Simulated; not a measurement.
The gradient vanishes at this geometry of CF2.

```xyz
3

F     -1.0328    -0.2625    -0.0259
C      0.0014     0.5293    -0.0094
F      1.0315    -0.2667     0.0353
```
Charge 0, spin multiplicity 1.

Q: A frequency calculation with frozen-core CCSD(T)/def2-TZVP, restricted follows. What does it show?

A: Minimum. Vibrational wavenumbers (cm⁻¹): 673, 1155, 1250. No other multiplicity that converged ends lower. The restricted HF determinant is a minimum among restricted ones.
